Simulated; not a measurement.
Relaxation of [disilicic acid]+ (intended: bonds 6 H–O, 8 O–Si; reference geometry (rough parent molecule geometry); pre-relaxed with GFN2-xTB). Method: B3LYP (VWN5)/def2-SVP, unrestricted.

Input:
```yaml
crystal:
  periodic: [false, false, false]
  atoms:
    - { symbol: O, position_ang: [-0.377813, 2.543751, -0.806023] }
    - { symbol: Si, position_ang: [0.543278, 1.230692, -0.912524] }
    - { symbol: O, position_ang: [0.529877, 0.598299, -2.392802] }
    - { symbol: O, position_ang: [2.040795, 1.51592, -0.399467] }
    - { symbol: O, position_ang: [-0.106805, 0.113689, 0.084197] }
    - { symbol: Si, position_ang: [-0.573704, -1.198604, 0.934765] }
    - { symbol: O, position_ang: [-2.061843, -1.561073, 0.441882] }
    - { symbol: O, position_ang: [0.476641, -2.373418, 0.607101] }
    - { symbol: O, position_ang: [-0.540342, -0.794917, 2.49013] }
    - { symbol: H, position_ang: [-1.177344, 2.707044, -1.305633] }
    - { symbol: H, position_ang: [1.265346, 0.156876, -2.817237] }
    - { symbol: H, position_ang: [2.287121, 2.188593, 0.235282] }
    - { symbol: H, position_ang: [-2.285851, -2.156963, -0.272533] }
    - { symbol: H, position_ang: [1.230817, -2.60697, 1.148176] }
    - { symbol: H, position_ang: [-1.250286, -0.363114, 2.964778] }
basis:
  gaussian: { orbitals: def2-SVP }
hamiltonian:
  xc: b3lyp5
total_charge: 1
magnetization:
  spin_polarized: true
  initial_magnetization: 1
relax:
  f_tol: 0.004
  max_steps: 150
  escape_saddle: false
```

Output:

```
[...]
mean field -30158.27454765 eV, -1108.2961476133 hartree, gradient 1.6e-5 eV, S^2 0.756198; 0 other end points of the search recorded, 0 dependent functions left out
the calculation of the forces begins
reference -30158.27482613 eV, -1108.2961578474 hartree; 45, 44 occupied and 119, 120 virtual orbitals, 1627 factors
relax step  21: F+E_penalty+E_count = -30158.27454765 eV  Δ(F+E_penalty+E_count) = -3.582e-3 eV  max|allowed force component| = 5.188e-1 eV/Å  Δτ_max = 0.1464 Å  (44 SCF iters, accepted)
these checks for a lower state are left out or cut short: starts, cluster_reference, orbital_swaps, neighbouring_geometries, increment
integrals: 0.17 GiB planned
1627 factors; integrals over basis functions are off by at most 4.1e-4 eV
mean field: 2.15 GiB planned
mean field -30158.28079637 eV, -1108.2963772496 hartree, gradient 2.5e-5 eV, S^2 0.756188; 0 other end points of the search recorded, 0 dependent functions left out
the calculation of the forces begins
reference -30158.28107477 eV, -1108.2963874808 hartree; 45, 44 occupied and 119, 120 virtual orbitals, 1627 factors
relax step  22: F+E_penalty+E_count = -30158.28079637 eV  Δ(F+E_penalty+E_count) = -6.249e-3 eV  max|allowed force component| = 1.577e-1 eV/Å  Δτ_max = 0.0365 Å  (39 SCF iters, accepted)
these checks for a lower state are left out or cut short: starts, cluster_reference, orbital_swaps, neighbouring_geometries, increment
integrals: 0.17 GiB planned
1627 factors; integrals over basis functions are off by at most 4.2e-4 eV
mean field: 2.15 GiB planned
mean field evaluation 256: about -30158.2830 eV, gradient 1.7e-4 eV
mean field -30158.28301266 eV, -1108.2964586969 hartree, gradient 3.8e-5 eV, S^2 0.756197; 0 other end points of the search recorded, 0 dependent functions left out
the calculation of the forces begins
reference -30158.28329106 eV, -1108.2964689280 hartree; 45, 44 occupied and 119, 120 virtual orbitals, 1627 factors
relax step  23: F+E_penalty+E_count = -30158.28301266 eV  Δ(F+E_penalty+E_count) = -2.216e-3 eV  max|allowed force component| = 4.877e-2 eV/Å  Δτ_max = 0.0469 Å  (42 SCF iters, accepted)
these checks for a lower state are left out or cut short: starts, cluster_reference, orbital_swaps, neighbouring_geometries, increment
integrals: 0.17 GiB planned
1627 factors; integrals over basis functions are off by at most 4.5e-4 eV
mean field: 2.15 GiB planned
mean field -30158.28369199 eV, -1108.2964836617 hartree, gradient 3.7e-5 eV, S^2 0.756191; 0 other end points of the search recorded, 0 dependent functions left out
the calculation of the forces begins
reference -30158.28397040 eV, -1108.2964938930 hartree; 45, 44 occupied and 119, 120 virtual orbitals, 1627 factors
relax step  24: F+E_penalty+E_count = -30158.28369199 eV  Δ(F+E_penalty+E_count) = -6.793e-4 eV  max|allowed force component| = 6.422e-2 eV/Å  Δτ_max = 0.0339 Å  (39 SCF iters, accepted)
these checks for a lower state are left out or cut short: starts, cluster_reference, orbital_swaps, neighbouring_geometries, increment
integrals: 0.17 GiB planned
1627 factors; integrals over basis functions are off by at most 4.6e-4 eV
mean field: 2.16 GiB planned
mean field -30158.28391672 eV, -1108.2964919204 hartree, gradient 1.7e-5 eV, S^2 0.756187; 0 other end points of the search recorded, 0 dependent functions left out
the calculation of the forces begins
reference -30158.28419519 eV, -1108.2965021540 hartree; 45, 44 occupied and 119, 120 virtual orbitals, 1627 factors
relax step  25: F+E_penalty+E_count = -30158.28391672 eV  Δ(F+E_penalty+E_count) = -2.247e-4 eV  max|allowed force component| = 1.782e-2 eV/Å  Δτ_max = 0.0099 Å  (39 SCF iters, accepted)
these checks for a lower state are left out or cut short: starts, cluster_reference, orbital_swaps, neighbouring_geometries, increment
integrals: 0.17 GiB planned
1627 factors; integrals over basis functions are off by at most 4.6e-4 eV
mean field: 2.16 GiB planned
mean field -30158.28402668 eV, -1108.2964959613 hartree, gradient 1.7e-5 eV, S^2 0.756182; 0 other end points of the search recorded, 0 dependent functions left out
the calculation of the forces begins
reference -30158.28430521 eV, -1108.2965061970 hartree; 45, 44 occupied and 119, 120 virtual orbitals, 1627 factors
relax step  26: F+E_penalty+E_count = -30158.28402668 eV  Δ(F+E_penalty+E_count) = -1.100e-4 eV  max|allowed force component| = 9.699e-3 eV/Å  Δτ_max = 0.0083 Å  (39 SCF iters, accepted)
these checks for a lower state are left out or cut short: starts, cluster_reference, orbital_swaps, neighbouring_geometries, increment
integrals: 0.17 GiB planned
1627 factors; integrals over basis functions are off by at most 4.6e-4 eV
mean field: 2.16 GiB planned
mean field -30158.28407569 eV, -1108.2964977625 hartree, gradient 2.1e-5 eV, S^2 0.756177; 0 other end points of the search recorded, 0 dependent functions left out
the calculation of the forces begins
reference -30158.28435425 eV, -1108.2965079994 hartree; 45, 44 occupied and 119, 120 virtual orbitals, 1627 factors
relax step  27: F+E_penalty+E_count = -30158.28407569 eV  Δ(F+E_penalty+E_count) = -4.901e-5 eV  max|allowed force component| = 9.438e-3 eV/Å  Δτ_max = 0.0063 Å  (37 SCF iters, accepted)
these checks for a lower state are left out or cut short: starts, cluster_reference, orbital_swaps, neighbouring_geometries, increment
integrals: 0.17 GiB planned
1627 factors; integrals over basis functions are off by at most 4.6e-4 eV
mean field: 2.16 GiB planned
mean field -30158.28408915 eV, -1108.2964982571 hartree, gradient 2.6e-5 eV, S^2 0.756176; 0 other end points of the search recorded, 0 dependent functions left out
the calculation of the forces begins
reference -30158.28436773 eV, -1108.2965084947 hartree; 45, 44 occupied and 119, 120 virtual orbitals, 1627 factors
relax step  28: F+E_penalty+E_count = -30158.28408915 eV  Δ(F+E_penalty+E_count) = -1.346e-5 eV  max|allowed force component| = 5.331e-3 eV/Å  Δτ_max = 0.0041 Å  (35 SCF iters, accepted)
these checks for a lower state are left out or cut short: starts, cluster_reference, orbital_swaps, neighbouring_geometries, increment
integrals: 0.17 GiB planned
1627 factors; integrals over basis functions are off by at most 4.6e-4 eV
mean field: 2.16 GiB planned
mean field evaluation 288: about -30158.2841 eV, gradient 8.4e-2 eV
mean field -30158.28409425 eV, -1108.2964984447 hartree, gradient 5.1e-5 eV, S^2 0.756176; 0 other end points of the search recorded, 0 dependent functions left out
the calculation of the forces begins
reference -30158.28437281 eV, -1108.2965086815 hartree; 45, 44 occupied and 119, 120 virtual orbitals, 1627 factors
relax step  29: F+E_penalty+E_count = -30158.28409425 eV  Δ(F+E_penalty+E_count) = -5.104e-6 eV  max|allowed force component| = 2.472e-3 eV/Å  Δτ_max = 0.0016 Å  (30 SCF iters, accepted)
integrals: 0.17 GiB planned
1627 factors; integrals over basis functions are off by at most 4.6e-4 eV
mean field: 2.16 GiB planned
mean field evaluation 320: about -30157.3965 eV, gradient 7.8e0 eV
mean field -30158.28409425 eV, -1108.2964984447 hartree, gradient 5.1e-5 eV, S^2 0.756176; 3 other end points of the search recorded, 0 dependent functions left out
the calculation of the forces begins
reference -30158.28437281 eV, -1108.2965086815 hartree; 45, 44 occupied and 119, 120 virtual orbitals, 1627 factors
Total energy: -30158.28437281 eV, -1108.2965086815 hartree
Atom 0 at    -0.322047     2.633732    -1.420477 Å, force    -0.001762     0.001857    -0.000196 eV/Å
Atom 1 at     0.406397     1.284080    -0.939239 Å, force     0.002472    -0.001850    -0.000173 eV/Å
Atom 2 at     0.807880     0.244745    -2.103197 Å, force    -0.000156     0.000105     0.000356 eV/Å
Atom 3 at     1.661496     1.603570     0.131177 Å, force    -0.001166    -0.000274    -0.000641 eV/Å
Atom 4 at    -0.467742     0.537292     0.317012 Å, force     0.000002     0.001261    -0.000203 eV/Å
Atom 5 at    -0.515097    -1.070003     0.929373 Å, force    -0.000910     0.001191     0.000384 eV/Å
Atom 6 at    -2.094297    -1.434159     0.734859 Å, force    -0.000734    -0.000663     0.001714 eV/Å
Atom 7 at     0.549918    -1.839905    -0.051897 Å, force     0.000438     0.000013    -0.001502 eV/Å
Atom 8 at    -0.045271    -1.086971     2.473579 Å, force     0.001109    -0.000041     0.001223 eV/Å
Atom 9 at    -0.592187     2.814804    -2.331364 Å, force     0.000219     0.000168    -0.000138 eV/Å
Atom 10 at     1.055459    -0.662444    -1.853856 Å, force    -0.000099    -0.000147     0.000339 eV/Å
Atom 11 at     1.642498     2.407281     0.684811 Å, force     0.000526     0.000224     0.000378 eV/Å
Atom 12 at    -2.473988    -1.857882    -0.048386 Å, force    -0.000478    -0.000104    -0.001520 eV/Å
Atom 13 at     1.035124    -2.618561     0.258948 Å, force     0.001316    -0.001899     0.000068 eV/Å
Atom 14 at    -0.648255    -0.955774     3.218748 Å, force    -0.000778     0.000161    -0.000089 eV/Å
Dipole moment:    -0.107867    -0.144028     0.025178 e Å
```

Vibrations at the relaxed geometry, end of the output:

```
Atom 8 at    -0.045271    -1.086971     2.473580 Å, force     0.001130    -0.000081     0.001197 eV/Å
Atom 9 at    -0.592187     2.814804    -2.331364 Å, force     0.000265     0.000115    -0.000142 eV/Å
Atom 10 at     1.055459    -0.662444    -1.853856 Å, force    -0.000050    -0.000116     0.000441 eV/Å
Atom 11 at     1.642498     2.407281     0.684811 Å, force     0.000486     0.000216     0.000359 eV/Å
Atom 12 at    -2.473988    -1.857882    -0.048386 Å, force    -0.000540    -0.000144    -0.001471 eV/Å
Atom 13 at     1.035124    -2.618561     0.258948 Å, force     0.001303    -0.001901     0.000068 eV/Å
Atom 14 at    -0.648255    -0.955774     3.218748 Å, force    -0.000774     0.000157    -0.000064 eV/Å
Dipole moment:    -0.107869    -0.144031     0.025179 e Å
Vibrations: 44.80 59.90 98.88 141.63 161.80 177.47 245.95 254.50 261.20 290.61 297.22 300.76 316.25 331.45 346.39 353.55 379.41 445.23 484.19 527.67 678.74 699.78 709.39 718.19 766.67 800.04 806.87 830.56 847.21 985.16 985.75 1034.71 1083.95 3735.06 3758.64 3831.38 3839.96 3849.39 3857.48 cm⁻¹, zero-point energy 2.438631 eV
```

Outcome: the intended bonds are there; minimum. <S²> = 0.76. Bonds are judged by distance (1.2 times the sum of covalent radii, 1.32 for bridging hydrogen, 1.5 where pieces are held stiffly; atoms across a flat four-ring of two O, N, S or halogen bridges, and doubly bridged s-block atoms, are not joined).
